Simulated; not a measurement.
Born–Oppenheimer molecular dynamics of C$_{2}$H$_{11}$BFN (16 atoms, charge 0, multiplicity 1). It starts from a rough guess of a transition structure, not a stationary point.

All numbers below come from an electronic-structure code, UKS LDA/STO-3G.

```yaml
ensemble: NVE (velocity Verlet)
time_step: 0.5 fs
steps_asked: 150
starting_velocities_drawn_for: 1000 K
seed: 932268
```

Frames 5 fs apart, positions in Å, forces in eV/Å.

Velocities at 15.0 fs (Å/ps):

```
B -2.61 1.62 9.02
H 15.52 -24.39 24.78
C -1.13 3.42 0.60
C -7.89 -6.48 7.71
H -6.55 -44.27 -21.27
N 4.90 -6.30 -8.53
H -3.96 1.04 -10.31
F 0.87 7.98 2.82
H -24.16 1.37 -42.31
H -8.25 13.04 -30.52
H 13.42 17.07 -6.60
H 28.44 12.42 -5.75
H -30.12 4.86 -34.20
H 49.28 9.20 14.44
H 12.92 0.98 9.60
H 4.35 -35.11 -28.20
```

```xyz
16
Properties=species:S:1:pos:R:3:forces:R:3 time_fs=15.0 energy_less_start_eV=0.639 T=651
B -0.044 -0.213 -0.105 1.69 -3.22 -1.48
H 1.453 -0.677 -0.265 -1.98 1.38 1.04
C -0.987 -1.493 0.431 1.09 1.14 0.57
C -0.470 0.324 -1.564 0.19 -1.97 -3.21
H 1.344 1.229 1.110 -2.43 -0.48 -0.92
N 0.095 0.962 0.840 -0.87 4.42 1.58
H 2.176 0.142 0.416 -0.95 -1.28 -1.12
F 2.435 0.978 1.008 1.62 0.27 0.41
H -0.601 -1.828 1.451 -0.55 -0.03 -1.32
H -1.009 -2.352 -0.311 -0.06 0.97 1.02
H -2.023 -1.082 0.608 0.71 -0.63 -0.35
H 0.283 0.923 -2.181 -1.16 0.37 1.49
H -0.532 -0.547 -2.333 0.00 0.72 1.75
H -1.536 0.694 -1.639 1.19 0.49 0.33
H -0.390 1.811 0.256 1.28 -1.89 2.15
H -0.373 0.940 1.840 0.24 -0.26 -1.95
16
Properties=species:S:1:pos:R:3:forces:R:3 time_fs=20.0 energy_less_start_eV=0.039 T=979
B -0.040 -0.244 -0.083 1.10 -2.49 -2.69
H 1.308 -0.635 -0.056 -1.13 0.39 -0.38
C -0.985 -1.459 0.417 1.30 1.93 0.79
C -0.481 0.274 -1.558 -0.14 1.66 1.26
H 1.191 1.040 0.971 2.58 1.45 1.19
N 0.115 0.953 0.808 -1.27 -1.86 1.62
H 2.122 0.087 0.325 0.84 1.38 1.40
F 2.443 1.012 1.019 -1.13 -2.69 -2.08
H -0.683 -1.924 1.355 0.12 -0.27 0.31
H -1.054 -2.190 -0.350 -0.03 -1.17 -0.99
H -1.968 -1.037 0.552 -1.02 0.16 0.19
H 0.241 0.951 -2.005 0.66 0.38 -0.15
H -0.668 -0.458 -2.300 -0.22 -1.66 -0.95
H -1.416 0.890 -1.530 0.35 -0.48 0.38
H -0.270 1.771 0.420 -1.46 3.14 -1.48
H -0.388 0.750 1.671 -0.56 0.13 1.58
16
Properties=species:S:1:pos:R:3:forces:R:3 time_fs=25.0 energy_less_start_eV=0.563 T=691
B -0.019 -0.320 -0.115 -1.15 1.93 -1.20
H 1.055 -0.545 0.089 3.57 -1.93 -0.89
C -0.971 -1.401 0.408 -2.51 -2.86 -0.02
C -0.485 0.240 -1.545 0.29 1.68 -0.22
H 1.264 1.140 1.041 -2.58 0.38 0.36
N 0.110 0.949 0.802 -1.52 3.42 2.05
H 2.219 0.236 0.458 -0.11 -2.21 -1.37
F 2.444 1.019 1.008 1.55 1.08 0.80
H -0.732 -2.047 1.315 -0.08 1.06 -0.86
H -1.097 -2.148 -0.457 0.26 0.82 1.29
H -2.025 -1.004 0.525 0.96 -0.32 0.20
H 0.288 1.031 -1.831 -0.36 -1.75 -0.99
H -0.812 -0.554 -2.317 0.92 1.77 0.92
H -1.311 0.996 -1.359 -0.15 -1.49 -0.16
H -0.280 1.961 0.486 0.26 -2.70 0.55
H -0.445 0.643 1.677 0.66 1.11 -0.46
16
Properties=species:S:1:pos:R:3:forces:R:3 time_fs=30.0 energy_less_start_eV=0.271 T=850
B 0.004 -0.366 -0.169 3.47 1.14 1.70
H 1.288 -0.770 0.005 -1.74 0.71 -0.76
C -0.993 -1.380 0.398 -0.17 -1.10 0.67
C -0.480 0.234 -1.527 0.92 1.80 1.67
H 1.068 1.286 1.179 2.70 -1.23 -0.94
N 0.082 0.980 0.828 -0.69 -1.54 1.29
H 2.305 0.089 0.439 -0.59 2.27 1.38
F 2.456 1.030 1.001 -0.35 -1.85 -0.89
H -0.763 -2.046 1.219 0.50 0.11 0.88
H -1.106 -2.046 -0.416 -0.43 -1.43 -1.46
H -1.981 -0.999 0.551 -1.11 0.72 0.33
H 0.332 0.855 -1.895 0.00 0.52 -0.78
H -0.816 -0.432 -2.263 -0.63 -1.42 -1.52
H -1.306 0.881 -1.188 -0.12 0.06 -0.80
H -0.351 1.858 0.559 -1.31 1.48 -1.35
H -0.429 0.720 1.697 -0.45 -0.25 0.59
16
Properties=species:S:1:pos:R:3:forces:R:3 time_fs=35.0 energy_less_start_eV=0.171 T=905
B 0.088 -0.387 -0.189 -0.58 0.64 2.05
H 1.236 -0.877 -0.234 -0.54 0.99 0.55
C -1.030 -1.387 0.389 -0.13 -1.69 -0.54
C -0.459 0.246 -1.497 0.09 -0.58 -4.14
H 1.227 1.193 1.102 -2.09 0.67 -0.44
N 0.043 1.003 0.874 0.80 0.09 -0.21
H 2.249 0.179 0.546 -0.25 -1.80 -1.21
F 2.467 1.030 0.991 0.13 0.98 0.80
H -0.709 -2.007 1.281 -0.46 0.60 -0.82
H -1.187 -2.112 -0.499 -0.16 0.83 1.74
H -2.034 -0.902 0.625 1.25 -0.51 -0.36
H 0.355 0.752 -2.133 -1.52 0.58 1.34
H -0.874 -0.446 -2.337 0.61 0.42 2.00
H -1.364 0.821 -1.186 0.80 0.63 -0.80
H -0.554 1.843 0.447 1.68 -1.76 0.64
H -0.467 0.780 1.789 0.38 -0.10 -0.60
16
Properties=species:S:1:pos:R:3:forces:R:3 time_fs=40.0 energy_less_start_eV=0.194 T=891
B 0.147 -0.385 -0.167 -4.84 1.37 0.47
H 1.192 -0.827 -0.378 1.76 -0.15 0.94
C -1.063 -1.416 0.372 3.50 1.92 1.20
C -0.436 0.251 -1.521 -0.67 1.49 0.65
H 1.103 1.231 0.947 1.24 0.95 1.04
N 0.022 1.014 0.919 0.76 -2.73 -1.82
H 2.161 0.088 0.519 1.10 2.12 0.85
F 2.475 1.032 0.984 -2.08 -2.62 -1.49
H -0.703 -1.898 1.279 -0.17 -0.69 0.32
H -1.321 -2.124 -0.359 -0.46 -1.55 -1.36
H -1.929 -0.853 0.647 -1.10 0.72 0.10
H 0.194 0.838 -2.174 1.00 0.40 -0.30
H -0.863 -0.493 -2.144 -0.42 -1.54 -1.01
H -1.313 0.920 -1.342 0.36 -0.26 0.31
H -0.564 1.634 0.329 -0.18 0.58 0.02
H -0.459 0.801 1.825 0.18 -0.01 0.07
16
Properties=species:S:1:pos:R:3:forces:R:3 time_fs=45.0 energy_less_start_eV=0.732 T=598
B 0.120 -0.357 -0.134 0.91 0.02 -0.76
H 1.415 -0.763 -0.289 -2.47 0.90 1.07
C -1.049 -1.420 0.366 -0.47 -0.26 0.83
C -0.420 0.268 -1.553 -0.67 0.35 -0.59
H 1.114 1.462 0.994 -0.42 -2.10 0.18
N 0.019 0.982 0.934 2.00 -0.07 -2.15
H 2.236 0.185 0.533 -1.08 -2.56 -1.57
F 2.465 1.016 0.966 -0.11 3.24 1.33
H -0.741 -1.923 1.325 -0.32 0.23 -0.63
H -1.492 -2.271 -0.307 1.32 1.95 0.88
H -1.926 -0.746 0.651 0.78 -1.01 -0.38
H 0.178 0.979 -2.229 0.24 -2.10 0.57
H -0.854 -0.697 -2.027 0.83 2.27 -0.30
H -1.265 1.004 -1.415 -0.24 -1.17 0.52
H -0.588 1.544 0.263 -0.12 0.20 1.17
H -0.421 0.813 1.877 -0.16 0.11 -0.17
16
Properties=species:S:1:pos:R:3:forces:R:3 time_fs=50.0 energy_less_start_eV=0.046 T=975
B 0.095 -0.324 -0.114 -2.73 0.76 -0.33
H 1.223 -0.552 0.015 1.96 -1.38 -0.50
C -1.027 -1.417 0.378 1.94 1.79 1.93
C -0.412 0.288 -1.581 0.85 0.08 2.71
H 1.178 1.319 1.076 -0.34 -0.95 -0.86
N 0.040 0.940 0.918 -0.94 1.37 -0.36
H 2.176 0.090 0.390 0.19 2.37 1.43
F 2.447 1.020 0.955 -0.91 -1.60 -1.07
H -0.825 -1.942 1.315 0.50 0.12 0.42
H -1.449 -2.162 -0.213 -0.35 -1.68 -2.44
H -1.855 -0.777 0.603 -1.30 0.74 0.42
H 0.286 0.798 -2.240 0.33 0.44 0.00
H -0.741 -0.587 -2.058 -0.86 -1.57 -1.56
H -1.307 0.902 -1.375 0.16 0.14 -0.33
H -0.677 1.562 0.387 1.36 0.00 0.96
H -0.395 0.836 1.886 0.14 -0.63 -0.41
16
Properties=species:S:1:pos:R:3:forces:R:3 time_fs=55.0 energy_less_start_eV=0.355 T=806
B 0.033 -0.282 -0.102 1.05 -1.21 0.01
H 1.255 -0.592 0.211 -0.73 -0.68 -1.72
C -0.993 -1.392 0.413 -2.68 -0.54 -1.21
C -0.394 0.291 -1.574 1.08 -3.20 -1.75
H 1.185 1.016 1.022 -0.29 2.69 0.77
N 0.055 0.912 0.902 -1.36 0.32 1.10
H 2.123 0.245 0.399 0.25 -2.88 -1.79
F 2.421 1.016 0.938 0.40 1.61 1.18
H -0.807 -1.938 1.369 0.26 0.21 -0.59
H -1.339 -2.158 -0.419 1.06 1.53 1.93
H -1.937 -0.767 0.605 0.87 -1.06 -0.13
H 0.470 0.672 -2.224 -1.56 0.95 1.29
H -0.726 -0.574 -2.295 0.36 1.23 1.86
H -1.335 0.853 -1.402 0.76 0.84 -0.69
H -0.583 1.677 0.598 0.46 1.00 -0.64
H -0.355 0.721 1.846 0.07 -0.80 0.38
16
Properties=species:S:1:pos:R:3:forces:R:3 time_fs=60.0 energy_less_start_eV=0.039 T=981
B -0.020 -0.261 -0.095 1.68 -0.80 -1.06
H 1.233 -0.774 0.059 -0.76 1.12 -0.72
C -0.993 -1.368 0.434 0.84 1.02 1.46
C -0.361 0.246 -1.577 -0.29 2.60 1.52
H 1.179 1.172 1.073 0.24 -0.97 -0.35
N 0.044 0.895 0.903 0.07 3.40 2.35
H 2.151 0.101 0.257 -0.35 1.70 1.86
F 2.395 1.017 0.924 0.09 -1.96 -1.65
H -0.713 -1.911 1.345 0.18 -0.08 -0.09
H -1.073 -1.996 -0.387 -0.60 -2.38 -1.73
H -1.942 -0.911 0.603 -1.42 0.36 0.20
H 0.454 0.793 -2.040 0.59 0.23 -0.29
H -0.689 -0.464 -2.269 -0.44 -2.18 -1.39
H -1.212 0.986 -1.569 0.61 -0.50 0.37
H -0.337 1.938 0.754 -0.31 -2.80 0.10
H -0.292 0.464 1.828 -0.12 1.24 -0.57
16
Properties=species:S:1:pos:R:3:forces:R:3 time_fs=65.0 energy_less_start_eV=0.456 T=749
B -0.037 -0.256 -0.108 0.13 0.43 -1.01
H 1.055 -0.746 -0.250 0.98 0.26 1.05
C -0.994 -1.339 0.459 -0.95 -2.82 -1.98
C -0.329 0.228 -1.574 -0.28 2.36 -1.93
H 1.165 1.188 1.084 -0.42 -1.02 -0.02
N 0.044 0.916 0.939 3.03 -1.42 0.54
H 2.115 0.169 0.383 -0.38 -0.84 -0.64
F 2.372 1.001 0.896 1.08 0.35 0.22
H -0.590 -1.901 1.323 -0.39 0.31 0.18
H -0.896 -2.110 -0.432 -1.02 1.19 2.09
H -2.095 -1.065 0.617 1.59 -0.44 -0.24
H 0.510 0.946 -1.875 0.02 -2.12 -0.59
H -0.647 -0.593 -2.337 1.24 1.73 1.28
H -1.059 1.055 -1.657 -1.33 -0.81 0.44
H -0.272 1.857 0.858 -2.62 2.39 -0.66
H -0.281 0.426 1.781 -0.68 0.47 1.27
16
Properties=species:S:1:pos:R:3:forces:R:3 time_fs=70.0 energy_less_start_eV=0.157 T=916
B -0.051 -0.243 -0.140 -0.65 0.44 1.00
H 1.081 -0.648 -0.339 0.89 -0.28 1.48
C -1.002 -1.353 0.459 2.26 -0.38 1.15
C -0.303 0.256 -1.590 -0.40 3.16 0.83
H 1.145 1.054 1.100 1.72 1.95 0.47
N 0.069 0.939 0.990 -5.69 1.04 0.51
H 1.982 0.055 0.400 1.13 1.44 0.06
F 2.362 0.987 0.869 -0.32 -2.68 -0.87
H -0.538 -1.823 1.347 -0.45 0.44 0.37
H -0.927 -2.138 -0.219 0.01 -2.21 -2.06
H -2.050 -1.254 0.604 -1.42 1.03 0.43
H 0.625 0.762 -1.877 -0.19 0.58 -0.52
H -0.416 -0.529 -2.275 -0.56 -1.75 -1.36
H -1.159 0.971 -1.664 0.50 -0.49 -0.31
H -0.592 1.869 0.851 2.38 -2.52 -0.17
H -0.371 0.543 1.899 0.77 0.22 -1.02
```

Of the whole run (75 fs, mean temperature of the second half 824 K): The conserved energy stayed within 0.7 meV per atom of its start (net change 0.51 meV per atom), so the integration is sound. A run of 0.075 ps of so small a system gives no equilibrium averages. The orbitals stay closed-shell, which can raise the energy where a bond breaks towards radicals; this wasn't checked here. Limits of this set-up: minimal basis.

Run time: 6.4 min on 1 CPU thread of a shared host.
